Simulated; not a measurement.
`C#[C][Ti]([OH])([OH])[OH]` + `O[SiH3]` → `[OH][Ti]([OH])([OH])[OH]` + `C#C[SiH3]`  (redistribution)

Program: an electronic-structure code. Geometries: PBE0-D4/def2-TZVP. ΔE: electronic, gas phase. CCSD(T)/CBS is the MP2 limit (def2-TZVPP, def2-QZVPP) plus CCSD(T) − MP2 in def2-TZVPP, frozen cores. DFT in def2-TZVPP. For Ti outer-core shells are correlated without core-valence functions, which leaves a few kJ/mol of doubt a bond. Scalar relativity is left out up to krypton. One conformer a species, not always the lowest.

Problem. Is it downhill or uphill in electronic energy at CCSD(T)/CBS, and by how much? (Best estimate.)

Solution. The program gave: Downhill: ΔE = -37.5 kJ/mol.

Problem. What do these levels give: B97M-V, CAM-B3LYP-D4, r2SCAN0, CCSD/def2-TZVPP, HF/def2-QZVPP, HF/CBS(def2)? (Estimate.)

Solution. Computed: B97M-V -40.9, CAM-B3LYP-D4 -43.1, r2SCAN0 -43.0, CCSD/def2-TZVPP -36.7, HF/def2-QZVPP -31.4, HF/CBS(def2) -31.3 kJ/mol.

Problem. What do rigid-rotor, harmonic-oscillator terms from PBE0-D4/def2-TZVP frequencies (298.15 K, 1 bar) make of the CCSD(T)/CBS value? (Best estimate.)

Solution. Computed: ΔZPE = +0.4 kJ/mol, ΔH = -38.5 kJ/mol, ΔS = -27 J/(mol·K), ΔG = -30.5 kJ/mol.

Largest T1 diagnostic among the species: 0.024, so the coupled-cluster value is less sure than usual.

From r2SCAN to r2SCAN0 (25 % exact exchange), in def2-TZVPP and without D4, ΔE moves by +3.7 kJ/mol. Leaving LDA and LC-ωPBE aside and taking each functional with its dispersion term where it has one, the values, not all of them listed here, spread over 12.1 kJ/mol, from revPBE-D4 to BHLYP-D4. In def2-TZVPP, CCSD(T) changes the Hartree–Fock value by −4.0 kJ/mol (the triples alone add +0.7 kJ/mol) and MP2 changes it by −3.6 kJ/mol.

Wall times of runs on species here (6 to 10 atoms): revPBE-D4/def2-TZVPP single point (4 runs), 0.75 to 2 s each; PBE0-D4/def2-TZVPP single point (4 runs), 0.85 to 3 s each; CAM-B3LYP-D4/def2-TZVPP single point (4 runs), 1.1 to 3.3 s each; B97M-V/def2-TZVPP single point (4 runs), 2.4 to 9 s each; PBE0-D4/def2-TZVP relaxation (4 runs), 4.9 to 29 s each; CCSD(T)/def2-TZVPP single point (4 runs), 5.5 s to 4.9 min each. They ran on 2 to 8 threads of Arm Neoverse V1 or Arm Neoverse V2 (where recorded). Some hosts were shared with other jobs. The program was a development build.
